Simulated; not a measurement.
Species: Tl X. Configuration: [Xe] 4f14 5d2 5f2 (not the ground configuration). Calculated with a radial shooting solver on a logarithmic mesh with Libxc functionals: scalar-relativistic Kohn-Sham, LDA (Slater exchange, Perdew-Wang correlation), spin-unpolarised, spherical densities, finite nucleus; Fermi nuclear charge, rms radius 5.4759 fm.

Unscreened Slater integrals over Kohn-Sham orbitals (cm^-1).

F0(5f,5f): 126540
F2(5f,5f): 66883
F4(5f,5f): 44902
F6(5f,5f): 33388
F0(5f,5d): 143840
F2(5f,5d): 69776
F4(5f,5d): 45049
G1(5f,5d): 80621
G3(5f,5d): 50344
G5(5f,5d): 36125
F0(5f,5p): 150280
F2(5f,5p): 64536
G2(5f,5p): 47705
G4(5f,5p): 32656
F0(5f,4f): 165950
F2(5f,4f): 33229
F4(5f,4f): 14681
F6(5f,4f): 9200.7
G0(5f,4f): 10585
G2(5f,4f): 12316
G4(5f,4f): 9358.9
G6(5f,4f): 7222.9
F0(5d,5d): 174650
F2(5d,5d): 93718
F4(5d,5d): 63916
F0(5d,5p): 188400
F2(5d,5p): 98761
G1(5d,5p): 122030
G3(5d,5p): 77062
F0(5d,4f): 219860
F2(5d,4f): 59781
F4(5d,4f): 29320
G1(5d,4f): 19044
G3(5d,4f): 19044
G5(5d,4f): 15587
F0(5p,5p): 207300
F2(5p,5p): 112600
F0(5p,4f): 253670
F2(5p,4f): 81118
G2(5p,4f): 29078
G4(5p,4f): 25421
F0(4f,4f): 432270
F2(4f,4f): 217170
F4(4f,4f): 138850
F6(4f,4f): 100670

Derived for the open shells (J is the average intra-shell exchange parameter used in DFT+U). 5d: Racah B = F2/49 - 5 F4/441 = 1188 cm^-1, C = 35 F4/441 = 5073 cm^-1, C/B = 4.27, F4/F2 = 0.682, J = (F2 + F4)/14 = 11260 cm^-1. 5f: F4/F2 = 0.671, F6/F2 = 0.499, J = (286 F2 + 195 F4 + 250 F6)/6435 = 5630 cm^-1.

Timing: the calculation behind this took 5.6 s of wall time on one thread (processor not recorded).
